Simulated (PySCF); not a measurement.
Ranking problems on computed properties.

All species are isolated and taken at one optimised geometry, non-relativistic unless stated; the electronic structure was computed with PySCF and density fitting.

Dipoles, sizes and rotational constants follow the conformer. The torsions of the flexible species, by atom-mapped SMILES:
- `[CH3:1][O:2][CH2:3][C:4](=[O:5])[O:6][SiH2:7][Cl:8]`: C1–O2–C3–C4 -70°, O2–C3–C4–O5 4°, C3–C4–O6–Si7 178°, C4–O6–Si7–Cl8 177°
- `[CH3:1][O:2][Si@@H:3]([Cl:4])[O:5][CH2:6][CH:7]=[O:8]`: C1–O2–Si3–Cl4 57°, O2–Si3–O5–C6 48°, Si3–O5–C6–C7 -171°, O5–C6–C7–O8 -179°
- `[CH3:1][O:2][C:3](=[O:4])[O:5][CH2:6][SiH2:7][Cl:8]`: C1–O2–C3–O4 -1°, O2–C3–O5–C6 180°, C3–O5–C6–Si7 -1°, O5–C6–Si7–Cl8 -179°
- `[CH3:1][O:2][Si:3]([Cl:4])([CH:5]=[O:6])[O:7][CH3:8]`: C1–O2–Si3–Cl4 -62°, O2–Si3–C5–O6 -41°, O2–Si3–O7–C8 64°
- `[N:1]#[C:2][C@@:3]12[CH2:4][C@@H:5]1[C@@:6]2([SiH3:7])[CH:8]([F:9])[F:10]`: C5–C6–C8–F9 152°
- `[CH3:1][Si@@:2]([NH2:3])([SiH3:4])[C:5]([F:6])=[C:7]([F:8])[F:9]`: C1–Si2–C5–F6 126°, H–N3–Si2–C1 178°, H–N3–Si2–C1 -39°
- `[CH2:1]=[CH:2][CH2:3][NH:4][SiH2:5][NH2:6]`: C1–C2–C3–N4 129°, C2–C3–N4–Si5 150°, C3–N4–Si5–N6 180°, H–N6–Si5–N4 51°, H–N6–Si5–N4 -176°

The conformers of `O[Si@H]1OC[C@H](Cl)CO1` and `C[Si]1(Cl)OCOCO1` aren't listed.

(1) Rank by lowest triplet excitation (Tamm–Dancoff), highest first (TDA B3LYP/def2-SVPD at GFN2-xTB geometries).
A. `COC(OC[SiH2]Cl)=O`
B. `CO[Si](Cl)(C=O)OC`
C. `C(COC)(=O)O[SiH2]Cl`
D. `O([Si@@H](Cl)OCC=O)C`
E. `C[Si]1(Cl)OCOCO1`
F. `O[Si@H]1OC[C@H](Cl)CO1`

(2) Rank by smallest rotational constant, lowest first (GFN2-xTB).
A. `N#C[C@@]12C[C@@H]1[C@@]2([SiH3])C(F)F`
B. `C=CCN[SiH2]N`
C. `C[Si@@](N)([SiH3])C(F)=C(F)F`
D. `CO[Si@@H](Cl)OCC=O`

(3) Give the two extremes of that set in cm⁻¹.

(4) Rank by static isotropic polarisability, highest first (B3LYP/def2-SVPD at GFN2-xTB geometries).
A. `COCC(=O)O[SiH2]Cl`
B. `COC(=O)OC[SiH2]Cl`
C. `C[Si]1(Cl)OCOCO1`
D. `CO[Si](Cl)(C=O)OC`

(5) Rank by lowest singlet excitation, highest first (TDDFT B3LYP/def2-SVPD at GFN2-xTB geometries).
A. `COC(=O)OC[SiH2]Cl`
B. `CO[Si@@H](Cl)OCC=O`
C. `[C@H]1(CO[Si@H](OC1)O)Cl`
D. `COCC(=O)O[SiH2]Cl`
E. `C[Si]1(Cl)OCOCO1`

(6) By how much do the two ends of that ranking differ?

(7) Rank by HOMO–LUMO gap, lowest first (B3LYP/def2-SVPD at GFN2-xTB geometries).
A. `C[Si]1(Cl)OCOCO1`
B. `O[Si@H]1OC[C@H](Cl)CO1`
C. `Cl[Si](OC)(OC)C=O`
D. `COCC(=O)O[SiH2]Cl`
E. `CO[Si@@H](Cl)OCC=O`

Results:

(1) E (7.30 eV), A (6.78 eV), F (6.49 eV), C (5.06 eV), D (3.66 eV), B (2.51 eV).

(2) D (0.569 GHz), C (0.675 GHz), A (0.808 GHz), B (1.012 GHz).

(3) `CO[Si@@H](Cl)OCC=O`: 0.0190 cm⁻¹; `C=CCN[SiH2]N`: 0.0338 cm⁻¹.

(4) B (87.8 au), A (85.4 au), D (83.5 au), C (80.4 au).

(5) E (7.45 eV), A (7.25 eV), C (6.93 eV), D (5.51 eV), B (4.25 eV).

(6) By 3.20 eV, between `C[Si]1(Cl)OCOCO1` and `CO[Si@@H](Cl)OCC=O`.

(7) C (4.92 eV), E (6.13 eV), D (6.84 eV), B (7.92 eV), A (8.29 eV).

Timing: 9 timed runs behind this (inputs of 15 to 17 atoms) took 37 to 95 s of wall time each (median 93 s), on one thread of Arm Neoverse N1. The hosts were shared, so the times are rough.
